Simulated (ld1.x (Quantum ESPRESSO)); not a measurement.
## Scattering properties, PAW potential for Th (Z = 90)

```json
{"Element": "thorium (Th)", "Generator": "ld1.x (Quantum ESPRESSO) 7.5", "Type": "PAW", "Functional": "LDA (PZ)", "Relativity": "fully relativistic", "Frozen core": "[Xe] 4f14 5d10", "Valence charge": "12", "Reference configuration": "5f0 6s2 6p6 6d2 7s2 7p0", "Partial waves": "6s (bound): rcut 1.95, rcutus 2.30 bohr; 7s (bound): rcut 1.95, rcutus 2.30 bohr; 6p (bound): rcut 2.40, rcutus 3.05 bohr; 7p (bound, empty): rcut 2.40, rcutus 3.05 bohr; 6d (bound): rcut 2.55, rcutus 2.95 bohr; 6d channel at 4.5 Ry: rcut 2.55, rcutus 2.95 bohr; 5f (bound, empty): rcut 1.65, rcutus 1.90 bohr; 5f channel at 0.85 Ry: rcut 1.65, rcutus 1.90 bohr", "Local potential": "all-electron potential smoothed inside 2.30 bohr (lloc = -2)", "Core correction": "Bessel-smoothed model core, default radius (core density twice the valence density)", "Augmentation charge": "BESSEL, radius 1.60 bohr"}
```

Open shells are filled in proportion to 2j + 1 (rel_dist='average').

The phase is arctan(r·u′/u) with u = r·R(r), unwrapped; energies in Ry, scanned from -5 to 5 Ry. A pole is an energy at which the radial function vanishes at the test radius. The pseudo phase is shifted by a multiple of π to meet the all-electron one at the reference energy, and phase errors are pseudo minus all-electron; the curves can meet again beyond the range given. Levels narrower than the energy grid can be missing from the lists of poles.

| channel | radius (bohr) | reference energy (Ry) | poles, all-electron | poles, pseudo | unbroken range about the reference energy with phases within 0.05 rad | phase error 1 Ry above the reference energy (rad) |
| --- | --- | --- | --- | --- | --- | --- |
| s | 3.30 | -0.34 | -3.34, 1.77 | -3.34, 1.66, 4.89 | below 2.6 | -0.004 |
| p1/2 | 3.30 | -0.13 | -2.07, 2.71 | -2.07, 3.31 | below 3.3 | +0.037 |
| p3/2 | 3.30 | -0.09 | -1.39, 3.46 | -1.39, 3.83 | below 4.9 | +0.034 |
| d3/2 | 3.30 | -0.26 | 0.46 | 0.45 | below 2.3 | -0.003 |
| d5/2 | 3.30 | -0.22 | 0.58 | 0.57 | below 2.5 | -0.003 |
| f5/2 | 3.30 | -0.31 | -0.22, 3.21 | -0.22, 3.22 | the whole range | +0.000 |
| f7/2 | 3.30 | -0.26 | -0.16, 3.26 | -0.16, 3.27 | the whole range | +0.000 |

The ghost test of this file was not conclusive.

Phases in the d3/2 channel:

```json
{"E (Ry)": "-5.00", "all-electron": "1.430", "pseudo": "1.430"}
{"E (Ry)": "-4.48", "all-electron": "1.421", "pseudo": "1.421"}
{"E (Ry)": "-3.96", "all-electron": "1.410", "pseudo": "1.410"}
{"E (Ry)": "-3.44", "all-electron": "1.397", "pseudo": "1.396"}
{"E (Ry)": "-2.92", "all-electron": "1.379", "pseudo": "1.378"}
{"E (Ry)": "-2.40", "all-electron": "1.354", "pseudo": "1.353"}
{"E (Ry)": "-1.88", "all-electron": "1.315", "pseudo": "1.313"}
{"E (Ry)": "-1.36", "all-electron": "1.241", "pseudo": "1.240"}
{"E (Ry)": "-0.84", "all-electron": "1.032", "pseudo": "1.029"}
{"E (Ry)": "-0.32", "all-electron": "-0.531", "pseudo": "-0.531"}
{"E (Ry)": "0.20", "all-electron": "-1.467", "pseudo": "-1.468"}
{"E (Ry)": "0.72", "all-electron": "-1.637", "pseudo": "-1.641"}
{"E (Ry)": "1.24", "all-electron": "-1.745", "pseudo": "-1.751"}
{"E (Ry)": "1.76", "all-electron": "-1.888", "pseudo": "-1.902"}
{"E (Ry)": "2.28", "all-electron": "-2.272", "pseudo": "-2.323"}
{"E (Ry)": "2.80", "all-electron": "-3.726", "pseudo": "-3.793"}
{"E (Ry)": "3.32", "all-electron": "-4.378", "pseudo": "-4.386"}
{"E (Ry)": "3.84", "all-electron": "-4.547", "pseudo": "-4.549"}
{"E (Ry)": "4.36", "all-electron": "-4.626", "pseudo": "-4.626"}
{"E (Ry)": "4.88", "all-electron": "-4.674", "pseudo": "-4.674"}
```

The calculation behind this took 4.6 s (wall time) on one thread (processor not recorded).
